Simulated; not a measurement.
Values are calculated unless marked as measured or tabulated.
All-electron atom: La4+ in [Kr] 4d10 5s1.75 5p5 6s0.25 (fractional occupations, a model configuration). Code: a radial shooting solver on a logarithmic mesh with Libxc functionals. Model: scalar-relativistic Kohn-Sham, BLYP, spin-unpolarised, spherical densities, point nucleus.

Unscreened Slater integrals over Kohn-Sham orbitals (eV). Empty in this configuration: 5d.

\begin{tabular}{lr}
integral & value \\ \hline
F0(6s,6s) & 7.6974 \\
F0(6s,5p) & 9.2408 \\
G1(6s,5p) & 0.91007 \\
F0(6s,5s) & 9.4232 \\
G0(6s,5s) & 0.56046 \\
F0(6s,4d) & 10.139 \\
G2(6s,4d) & 0.41716 \\
F0(6s,5d) & 8.7502 \\
G2(6s,5d) & 2.1541 \\
F0(5p,5p) & 14.385 \\
F2(5p,5p) & 7.8231 \\
F0(5p,5s) & 15.192 \\
G1(5p,5s) & 10.276 \\
F0(5p,4d) & 17.800 \\
F2(5p,4d) & 5.3515 \\
G1(5p,4d) & 1.5691 \\
G3(5p,4d) & 1.5313 \\
F0(5p,5d) & 12.360 \\
F2(5p,5d) & 6.2674 \\
G1(5p,5d) & 7.4313 \\
G3(5p,5d) & 4.6672 \\
F0(5s,5s) & 16.207 \\
F0(5s,4d) & 19.677 \\
G2(5s,4d) & 2.2841 \\
F0(5s,5d) & 12.802 \\
G2(5s,5d) & 4.9240 \\
F0(4d,4d) & 32.022 \\
F2(4d,4d) & 16.317 \\
F4(4d,4d) & 10.912 \\
F0(4d,5d) & 14.213 \\
F2(4d,5d) & 3.2569 \\
F4(4d,5d) & 1.4476 \\
G0(4d,5d) & 0.76302 \\
G2(4d,5d) & 0.92557 \\
G4(4d,5d) & 0.76689 \\
F0(5d,5d) & 11.101 \\
F2(5d,5d) & 5.9526 \\
F4(5d,5d) & 4.0245 \\
\end{tabular}

Derived for the open shells (J is the average intra-shell exchange parameter used in DFT+U). 5p: J = F2/5 = 1.565 eV.

Timing: the calculation behind this needed 0.13 s of wall time on one thread (processor not recorded).
